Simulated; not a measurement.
Results of a calculation; reference values are marked as such.
Dispersion coefficients C6 (hartree bohr^6) between ground-configuration atoms and ions, from the Casimir-Polder integral (3/pi) of alpha_A(iw) alpha_B(iw). Code: a radial shooting solver on a logarithmic mesh with Libxc functionals. Model: scalar-relativistic Kohn-Sham, LDA (Slater exchange, Perdew-Wang correlation), spin-polarised, spherical densities, finite nucleus; open shells are filled with parallel spins first (spin-orbit coupling, left out, can overturn this in heavy ions); Fermi nuclear charge, rms radius of each element as measured or else 0.836 A^(1/3) + 0.57 fm. Response by self-consistent Sternheimer equations with the Hartree and adiabatic LDA kernel, the relativistic mass of each level held fixed and spin-orbit coupling left out. For heavy and open-shell atoms this level of theory can miss by tens of per cent.

C6     Hg3+      K   Bh3+   Bk2+   La3+
Hg3+  33.76
K     157.6   3229
Bh3+  49.89  274.1  75.20
Bk2+  53.49  303.0  80.56  86.45
La3+  40.37  206.6  60.53  64.85  49.06

Static polarisabilities (bohr^3): Hg3+ ([Xe] 4f14 5d9) 5.742, K ([Ar] 4s1) 255.3, Bh3+ ([Rn] 5f14 6d4) 10.63, Bk2+ ([Rn] 5f9) 12.25, La3+ ([Xe]) 7.685. The combination rule 2 Ca Cb / ((alpha_b/alpha_a) Ca + (alpha_a/alpha_b) Cb) gives 64.05 for La3+-Bk2+, against 64.85 from the integral.

Timing: 5 timed runs behind this took 0.62 to 2.3 s of wall time each (median 1.7 s), on one thread (processor not recorded).
